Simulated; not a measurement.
Consider the formal exchange of groups at the Si–S bond: `S[SiH]1BO1` + `[GeH3][c]1ccccc1` → `[GeH3][SiH]1BO1` + `Sc1ccccc1`.

Computed with an electronic-structure code on PBE0-D4/def2-TZVP structures; ΔE is electronic, products minus reactants. CCSD(T)/CBS is the MP2 limit (def2-TZVPP, def2-QZVPP) plus CCSD(T) − MP2 in def2-TZVPP, frozen cores. DFT in def2-TZVPP. B3LYP here is the variant with VWN-RPA as its local correlation; programs differ in this. For Ge outer-core shells are correlated without core-valence functions, which leaves a few kJ/mol of doubt a bond. Scalar relativity is left out up to krypton. One conformer a species, not always the lowest.

Problem. Is it downhill or uphill in electronic energy at CCSD(T)/CBS, and by how much? (Best estimate.)

Solution. Computed: Uphill: ΔE = +76.8 kJ/mol.

Problem. What do these levels give: B3LYP-D4, ωB97M-V, PBE-QIDH, CCSD/def2-SVP, SCS-MP2/def2-TZVPP, HF/CBS(def2)? (An estimate is asked.)

Solution. The calculation gave: B3LYP-D4 67.8, ωB97M-V 75.6, PBE-QIDH 74.9, CCSD/def2-SVP 71.9, SCS-MP2/def2-TZVPP 82.4, HF/CBS(def2) 84.0 kJ/mol.

Largest T1 diagnostic among the species: 0.016.

Leaving LDA and LC-ωPBE aside and taking each functional with its dispersion term where it has one, the values, not all of them listed here, spread over 17.4 kJ/mol, from PBE-D4 to ωB97M-V. From PBE to PBE0 (25 % exact exchange), in def2-TZVPP and without D4, ΔE moves by +6.9 kJ/mol.

Wall-clock times of runs on species here (7 to 15 atoms): CCSD(T)/def2-SVP single point (4 runs), 1.8 to 11 s each on 2 to 4 threads, plus one NVIDIA H100 GPU for 2 of the runs; PBE0-D4/def2-TZVP vibrational analysis (4 runs), 37 s to 3.5 min each on 2 to 4 threads, plus one NVIDIA H100 GPU for 2 of the runs. They ran on various AMD EPYC and Intel Xeon processors. The hosts and some GPUs were shared with other jobs. The program was a development build.
